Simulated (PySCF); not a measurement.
# Peak assignment

Cartesian coordinates in Å; atom numbers follow the order of the lines, from 1:
```xyz
20

O    -0.0692    0.8631   -0.0107
C    -0.1203   -0.2457   -0.5007
C    -1.3850   -0.9351   -0.8272
C    -2.5888   -0.6276   -0.3402
C    -2.8729    0.4747    0.6102
Cl   -4.0353    1.5984   -0.1444
Cl   -3.5942   -0.2203    2.0898
C     1.1285   -1.0099   -0.8368
C     2.3294   -0.4659   -0.0772
Si    2.4517    1.4448   -0.1258
H    -1.2909   -1.7785   -1.4968
H    -3.4522   -1.2189   -0.6171
H    -1.9894    1.0487    0.8931
H     0.9702   -2.0761   -0.6505
H     1.2839   -0.8882   -1.9145
H     3.2340   -0.9122   -0.4884
H     2.2652   -0.7928    0.9612
H     3.9001    1.7188   -0.1732
H     1.9364    2.0764    1.0809
H     1.8937    1.9572   -1.3768
```

- GFN2-xTB geometry
- σ from GIAO-PBE0/pcSseg-1
- program: PySCF 2.14
- no solvent, single conformer, non-relativistic Hamiltonian, averaged over atoms made equivalent by symmetry, fast rotation or ring inversion

δ = σ(ref) − σ, references computed at the same level: 13C, 1H against TMS.

Q: Assign these signals to the numbered atoms. 13C{1H} NMR (computed): δ 211.8 (C), 153.0 (CH), 128.3 (CH), 78.5 (CH), 45.0 (CH2), 4.3 (CH2).

A: 
```tsv
δ (ppm)	atoms	environment	reason
211.8	C2	ketone carbonyl carbon	low-lying n→π* states of the double bond to the heteroatom give a large paramagnetic term (-277 ppm)
153.0	C4	β carbon of a C=C–C=O unit	conjugation with the carbonyl draws π density from the β position
128.3	C3	α carbon of a C=C–C=O unit	an sp2 carbon of a C=C bond
78.5	C5	allylic sp3 CH bonded to 2 Cl	2 electronegative neighbours deshield it
45.0	C8	sp3 CH2 α to a carbonyl	α to the electron-withdrawing carbonyl group
4.3	C9	sp3 CH2 bonded to Si	an electropositive neighbour leaves it electron-rich and shielded
```

Q: Assign these signals to the numbered atoms. 1H NMR (400 MHz, computed): δ 8.35 (d, 1H), 6.33 (m, 1H), 6.12 (d, 1H), 4.15 (t, 3H), 2.77 (t, 2H), 0.77 (m, 2H).

A: 
| δ (ppm) | atoms | environment | reason |
| --- | --- | --- | --- |
| 8.35 | H13 | hydrogen on an allylic sp3 CH bonded to 2 Cl | its carbon carries Cl, hence the downfield position |
| 6.33 | H12 | hydrogen on a β carbon of a C=C–C=O unit | olefinic region |
| 6.12 | H11 | hydrogen on an α carbon of a C=C–C=O unit | olefinic region |
| 4.15 | H18/H19/H20 | hydrogen on a silicon bonded to C | – |
| 2.77 | H14/H15 | hydrogen on an sp3 CH2 α to a carbonyl | α to C=O |
| 0.77 | H16/H17 | hydrogen on an sp3 CH2 bonded to Si | an electropositive neighbour shields it, as in TMS itself |

Carbons that carry Cl, above all several Cl atoms, come out too deshielded, partly because spin–orbit coupling is missing. Shifts are as computed. Against solution values, carbons near 30 ppm lie about +3 ppm off and those near 130 ppm about +5 ppm; carbons on Cl a further +6 ppm. Of 1309 compounds with measured shifts, 239 miss one by over three times the rms of a fit or turn the order of signals round; such compounds aren't used in these exercises. Multiplicities follow the n + 1 count of equivalent neighbours, as no J values were calculated; m marks all less simple cases, F and P coupling included.

Run time: the PBE0/pcSseg-1 NMR shielding run behind this (20 atoms in its input) took 1.9 min on one thread of Arm Neoverse N1, with a peak memory of 1.1 GiB. The host was shared, so the time is rough.
